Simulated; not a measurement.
A nudged elastic band was laid between two geometries of C2H9NSeSi (14 atoms, charge 0, multiplicity 1).

The calculation used RKS PBE0-D4/def2-SVP.

```
movable images  : 9
climbing image  : yes
spring          : 5.0 eV/Å²
optimiser       : quadratic models (default)
start path      : through a guess of the saddle point
force threshold : 0.05 eV/Å
iteration limit : 19
end points      : relaxed
```

First end point:

```xyz
14
Properties=species:S:1:pos:R:3
C -1.504 0.144 0.106
C -0.325 -0.777 0.323
N -0.618 -1.790 1.269
Se 1.323 0.302 0.891
Si 1.740 1.342 -1.081
H -1.293 0.903 -0.661
H -1.763 0.673 1.036
H -2.375 -0.450 -0.214
H -0.010 -1.243 -0.623
H 0.157 -2.432 1.410
H -0.894 -1.409 2.171
H 1.583 0.365 -2.205
H 0.821 2.493 -1.349
H 3.144 1.848 -1.045
```

Last end point:

```xyz
14
Properties=species:S:1:pos:R:3
C -1.550 0.239 0.309
C -0.298 -0.606 0.401
N -0.429 -1.594 1.434
Se 1.283 0.503 0.920
Si 1.811 1.238 -1.165
H -1.444 1.039 -0.437
H -1.774 0.694 1.285
H -2.408 -0.389 0.011
H -0.048 -1.013 -0.599
H 0.317 -2.284 1.393
H -1.321 -2.080 1.360
H 1.991 0.089 -2.107
H 0.766 2.140 -1.742
H 3.091 1.994 -1.036
```

Q: Which bonds break or form, and what moves?

A: No bond is made or broken. The height of N3 over the plane of its neighbours goes from 0.34 to -0.36 Å.

Q: Give the energies along the band, and the barrier.

A: The forces met the threshold. The highest image is number 7 of 0 to 10, 0.192 eV above the first end and 0.043 eV above the last; the last end lies 0.148 eV above the first. A vibrational analysis at the climbing image gives one clearly imaginary mode, 376i cm⁻¹: a first-order saddle point.

```tsv
image	path coordinate (Å)	energy (eV)	height of N3 over the plane of its neighbours (Å)
0	0.00	0.000	0.34
1	0.20	0.000	0.34
2	0.40	0.002	0.34
3	0.61	0.003	0.34
4	0.81	0.013	0.31
5	1.01	0.059	0.22
6	1.22	0.148	0.05
7	1.42	0.192	-0.15
8	1.76	0.172	-0.31
9	2.10	0.153	-0.35
10	2.44	0.148	-0.36
```

Q: What is the geometry of the highest image?

A: 
```xyz
14
Properties=species:S:1:pos:R:3
C -1.499 0.185 0.242
C -0.273 -0.689 0.389
N -0.438 -1.687 1.360
Se 1.336 0.489 0.899
Si 1.795 1.315 -1.160
H -1.336 0.995 -0.482
H -1.756 0.650 1.207
H -2.355 -0.423 -0.096
H 0.029 -1.108 -0.584
H 0.009 -2.581 1.231
H -1.274 -1.685 1.925
H 1.930 0.204 -2.156
H 0.736 2.242 -1.675
H 3.084 2.063 -1.072
```

Q: What are the harmonic wavenumbers there?

A: 376i, 43, 77, 110, 216, 262, 290, 301, 411, 448, 537, 597, 612, 900, 921, 941, 960, 974, 1016, 1194, 1205, 1281, 1374, 1418, 1455, 1462, 1607, 2199, 2201, 2242, 3047, 3080, 3141, 3176, 3652, 3778 cm⁻¹.

The band took 12 iterations and of the order of 19 core-minutes.

Run time: 10 min on 2 threads of Intel(R) Xeon(R) Platinum 8375C CPU @ 2.90GHz (Ice Lake) (shared host), peak memory 0.43 GiB.
